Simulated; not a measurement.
XC4 (charge +1): PBE-D4/def2-TZVP single points on relaxed structures, gas phase. Each cluster is the lowest isomer that a short search found in that spin, judged at the geometry's level, and lower ones may exist. Core potentials for Y, no spin–orbit coupling. HOMO and LUMO are taken over both spins. The structures are stationary points that may keep the symmetry of their start. Remarks come from the PBE and PBE0 runs and from stability tests at other levels; not every state was tested.

Task: Estimate the order by LUMO (eV), lowest first.
A. GeC4⁺ (doublet)
B. YC4⁺ (singlet)
C. FeC4⁺ (doublet)
D. MgC4⁺ (doublet)

Result: C (-12.01), A (-11.37), D (-9.76), B (-8.57).

In full:

```json
{"species": "MgC4⁺", "atoms": "5", "state": "doublet", "geometry": "PBE0-D4/def2-SVP", "HOMO (eV)": "-10.21", "LUMO (eV)": "-9.76", "gap (eV)": "0.46", "lowest of the spins relaxed": "doublet, of doublet/quartet", "point group (within 0.1 Å)": "C∞v", "remarks": "spin-contaminated (⟨S²⟩ up to 0.84)"}
{"species": "YC4⁺", "atoms": "5", "state": "singlet", "geometry": "B3LYP-D4/def2-SVP", "HOMO (eV)": "-11.63", "LUMO (eV)": "-8.57", "gap (eV)": "3.06", "lowest of the spins relaxed": "–", "point group (within 0.1 Å)": "C2v", "remarks": "restricted SCF unstable in HF"}
{"species": "FeC4⁺", "atoms": "5", "state": "doublet", "geometry": "PBE-D4/def2-SVP", "HOMO (eV)": "-12.38", "LUMO (eV)": "-12.01", "gap (eV)": "0.37", "lowest of the spins relaxed": "–", "point group (within 0.1 Å)": "C2v", "remarks": "spin-contaminated (⟨S²⟩ up to 1.73)"}
{"species": "GeC4⁺", "atoms": "5", "state": "doublet", "geometry": "B3LYP-D4/def2-SVP", "HOMO (eV)": "-12.14", "LUMO (eV)": "-11.37", "gap (eV)": "0.77", "lowest of the spins relaxed": "–", "point group (within 0.1 Å)": "C∞v", "remarks": "spin-contaminated (⟨S²⟩ up to 0.89)"}
```

The gap (eV) runs from 0.37 (FeC4⁺) to 3.06 (YC4⁺).

Wall times with 5 atoms in the input, where recorded: PBE0-D4/def2-TZVP single point (4 runs), 1.8 to 25 s each; B3LYP-D4/def2-SVP relaxation (2 runs), 4.7 to 11 s each; PBE0-D4/def2-SVP relaxation, 8 s; PBE-D4/def2-TZVP single point (6 runs), 1.5 to 16 s each; PBE-D4/def2-SVP relaxation, 19 s. They ran on 4 threads of various Arm Neoverse and Intel Xeon processors. Launch command of the longest: `dft run in.yaml --threads 4 --pin off --events-out ev --progress --plain --max-ram 4787MiB`. This isn't a like-for-like benchmark. The hosts were shared with other jobs. The program was a development build.
